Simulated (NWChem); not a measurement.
|  | SMILES | formula | geometry optimised at |
|---|---|---|---|
| A | [NH]=[Mo](=[O])([F])[F] | MoNHOF2 | PBE0/def2-SVP |
| B | [I][ZrH2][I] | ZrH2I2 | PBE-D3(BJ)/def2-SVP |
| C | FC[SiH2][SiH2]F | CH6F2Si2 | PBE0/def2-SVP |
| D | Cn1cccc1B(O)O | C5H8BNO2 | PBE0/def2-SVP |

Task: Rank by dipole moment, lowest first, as NWChem gives it at PBE/def2-SVP; def2 core potentials past Kr. Flexible species stand in one conformer each, which need not be the lowest.

Result: B (0.35 D), C (1.21 D), A (1.64 D), D (3.16 D)
